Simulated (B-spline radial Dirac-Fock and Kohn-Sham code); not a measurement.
**Radiative decay of the 3d5/2 hole in Fm**

System: the Fm atom, configuration [Rn] 5f12 7s2.

Method: a relativistic independent-particle model: LDA orbitals of the hole state, radiative multipoles to third order, Auger rates from the Coulomb interaction with a continuum orbital, Dirac-Fock energies. Computed with a radial B-spline solver.

```csv
line,multipole,energy (eV),width (meV),share (%)
Mζ1 (M5-N3),E1,3110.0,7.28,2.49
Mα2 (M5-N6),E1,–,12.6,4.30
Mα1 (M5-N7),E1,–,246,84.4
M5-O3,E1,4216.0,1.80,0.615
M5-P3,E1,4472.2,0.258,0.0883
M5-O6,E1,4489.0,1.17,0.399
M5-O7,E1,4491.2,22.5,7.69
```

The listed lines hold 100.0 % of the radiative rate. A dash stands for an energy that rests on an unreliable hole state. The radiative width is 0.292 eV in the length form and 0.293 eV in the velocity form; the two differ because the transition energies are not eigenvalue differences of the potential that gave the orbitals.
